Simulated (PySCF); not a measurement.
Electron correlation in Po(51+) (polonium, charge +51)

[Ar] 3d10 4s2 4p3, high-spin 4S determinant. Computed with PySCF 2.14 in an uncontracted even-tempered set (18 s from 6.9 bohr⁻², ratio 2.5; 14 p from 9 bohr⁻², ratio 2.5; 8 d from 16 bohr⁻², ratio 2.5; 4 f from 43 bohr⁻², ratio 2.7; 4 g from 65 bohr⁻², ratio 2.7), with the spin-free X2C one-electron Hamiltonian (Gaussian nucleus). Frozen: [Ne]; 23 electrons correlated; the 32 highest virtual orbitals of each spin left out.

MP2 pair energies summed by pair of shells (mhartree):

```
 pair   energy  share (%)
3d-3d  -416.77       37.0
3p-3d  -208.27       18.5
3d-4p  -104.20        9.2
4s-4p   -86.86        7.7
3d-4s   -72.28        6.4
3p-3p   -57.70        5.1
3s-3d   -44.03        3.9
4p-4p   -34.71        3.1
3p-4p   -28.76        2.6
3s-3p   -25.51        2.3
3p-4s   -24.17        2.1
4s-4s   -10.40        0.9
3s-4p    -5.36        0.5
3s-3s    -4.36        0.4
3s-4s    -3.77        0.3
```

Total MP2 correlation energy: -1127.2 mhartree.

At this charge the one-electron X2C treatment keeps the bare 1/r₁₂, with no two-electron picture change or Breit term. The effect here is smaller than on the frozen 1s shell; and a scalar Hamiltonian misses the large spin-orbit splitting of the p shells.

Spin-orbit coupling is strong in this species, so the high-spin LS determinant is a model state.

The PySCF run behind this needed 6 s of wall time on 2 threads of Arm Neoverse N1. The host was shared with other jobs, which can slow a run. Work shared with other runs, such as the integrals, isn't counted.
